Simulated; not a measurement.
Initial-state core-level shifts of neutral curium when its valence configuration changes from [Rn] 5f7 6d1 7s2. Method: scalar-relativistic Kohn-Sham, r2SCAN, spin-polarised, spherical densities, finite nucleus; open shells are filled with parallel spins first (spin-orbit coupling, left out, can overturn this in heavy ions); meta-GGA in the generalised Kohn-Sham scheme; Fermi nuclear charge, rms radius 5.8153 fm; computed with a radial shooting solver on a logarithmic mesh with Libxc functionals. Shifts are changes of the shell-averaged eigenvalues in eV (positive: less bound); the change of the density at the nucleus, which sets a Mossbauer isomer shift, is in e/bohr^3, on a base of 9.647e+06.

valence                   1s       2p       4f       5s  density at nucleus
5f8 7s2               +4.401   +4.604   +4.902   +4.822              -155.0
5f7 7s2 7p1           -2.702   -2.735   -2.700   -2.712               +60.7
5f8 7s1 7p1           +3.117   +3.330   +3.632   +3.547              -315.5
5f7 6d1 7s1 7p1       -1.225   -1.221   -1.224   -1.225              -175.6
5f5 6d3 7s1 7p1      -11.770  -12.326  -13.057  -12.647              +182.3
5f7 6d0.5 7s2 7p0.5   -1.358   -1.374   -1.358   -1.364               +29.7
5f7 6d0.5 7s1.5 7p1   -1.993   -2.005   -1.990   -1.998               -69.3
5f7 6d2 7p1           -0.323   -0.273   -0.299   -0.291              -406.4
5f6 6d1 7s2 7p1       -8.108   -8.416   -8.731   -8.566              +261.7

Run times: 10 timed runs behind this needed 0.31 to 0.49 s of wall time each (median 0.35 s), on one thread (processor not recorded).
